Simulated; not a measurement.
Values are calculated unless marked as measured or tabulated.
Species: Pa86+. Configuration: [He] 2s2 2p1. Code: a radial shooting solver on a logarithmic mesh with Libxc functionals. Model: Dirac Kohn-Sham, PBE, spin-unpolarised, spherical densities, point nucleus; open shells are shared between the two j in proportion to 2j + 1.

Radial electron density D(r) = 4 pi r^2 rho(r):

| r (bohr) | D(r) (e/bohr) |
|---|---|
| 0.0009349 | 19.13 |
| 0.001151 | 25.08 |
| 0.001429 | 32.89 |
| 0.001759 | 42.20 |
| 0.002183 | 53.84 |
| 0.002688 | 66.86 |
| 0.003336 | 81.79 |
| 0.004107 | 96.58 |
| 0.005056 | 110.3 |
| 0.006275 | 121.1 |
| 0.007726 | 125.7 |
| 0.009589 | 122.3 |
| 0.01181 | 110.5 |
| 0.01454 | 92.08 |
| 0.01804 | 71.04 |
| 0.02221 | 55.39 |
| 0.02757 | 48.95 |
| 0.03394 | 51.51 |
| 0.04179 | 55.85 |
| 0.05186 | 53.20 |
| 0.06386 | 40.67 |
| 0.07925 | 22.91 |
| 0.09758 | 9.351 |
| 0.1211 | 2.400 |
| 0.1491 | 0.3926 |
| 0.1836 | 0.03540 |
| 0.2278 | 0.001354 |

D(r) has 2 maxima, at r = 0.00791, 0.0442 bohr, and minima at 0.0282 bohr, inside which lie 2.24 electrons.

Timing: the run behind this took 0.05 s on one thread (processor not recorded).
